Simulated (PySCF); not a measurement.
A species of formula C4H6F2O2 has this rotational fingerprint, computed with PBE0/pcSseg-1 in PySCF (dipole) on a GFN2-xTB geometry, gas phase:

* Rotational constants: A = 3536, B = 1980, C = 1712 MHz
* Dipole components: |μa| = 4.54 D, |μb| = 0.00 D, |μc| = 0.59 D
* Inertial defect: -102.96 u·Å²
* κ: -0.71

Question: Which candidate fits, each taken in the one conformer that was computed?
A. `[CH3:1][C@@:2]1([O:3][CH:4]([F:5])[F:6])[CH2:7][O:8]1` with C1–C2–O3–C4 -88°, C2–O3–C4–F5 -157°
B. `[F:1][C:2]1([F:3])[O:4][CH2:5][CH2:6][CH2:7][O:8]1` with F1–C2–O4–C5 176°, C2–O4–C5–C6 -53°, O4–C5–C6–C7 54°, C5–C6–C7–O8 -54°
C. `[CH3:1][O:2]/[CH:3]=[CH:4]/[O:5][CH:6]([F:7])[F:8]` with C1–O2–C3–C4 -2°, C3–C4–O5–C6 20°, C4–O5–C6–F7 164°

Answer: B. It is FC1(F)OCCCO1, an asymmetric top, point group Cs. The candidates at the same level (rigid rotor, commonest isotopes):

```tsv
SMILES	A (MHz)	B (MHz)	C (MHz)	μa (D)	μb (D)	μc (D)	Δ (u·Å²)	point group	rotor
FC1(F)OCCCO1	3536	1980	1712	4.54	0.00	0.59	-102.96	Cs	asymmetric top
CO/C=C/OC(F)F	6257	893.5	816.3	3.06	0.99	0.94	-27.27	C1	near-prolate asymmetric top
C[C@@]1(OC(F)F)CO1	3780	1466	1211	2.95	0.32	0.22	-60.99	C1	asymmetric top
```

`C[C@@]1(OC(F)F)CO1` has C 29 % too low; `CO/C=C/OC(F)F` has A 77 % too high. In the right answer the mirror of this Cs structure is the ac plane, so μb vanishes by symmetry. No structure here is proved a minimum.

Run times: 3 timed runs behind this (PBE0/pcSseg-1 NMR shielding; inputs of 14 atoms) took 18 to 33 s of wall time each, on one thread of Intel Xeon 6975P-C (where recorded). Some hosts were shared with other jobs.
